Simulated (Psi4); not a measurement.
F₃Sn (SMILES [F][Sn]([F])[F]), doublet, geometry from GFN2-xTB (such geometries of metal compounds can be far from the true shape) (the spin is typed, not shown lowest) (core potentials on Sn).

Input for Psi4:
```
memory 2 GB

molecule mol {
0 2
Sn   -0.025325    0.045338    0.108720
F    -1.772595   -1.241490   -0.142447
F     0.032899    1.905935   -1.034413
F     1.880389   -0.916323    0.572862
}

set {
  basis def2-sv(p)
  reference uks
}

energy('cam-b3lyp')
print_variables()
```

Task: What does this run give for the number of basis functions, dipole moment, <S^2>?

Result: 
The number of basis functions is 68 and the dipole moment is 1.39 D. The <S^2> is 0.771.

These values belong to the state on which the SCF converged, which isn't shown to be the lowest.
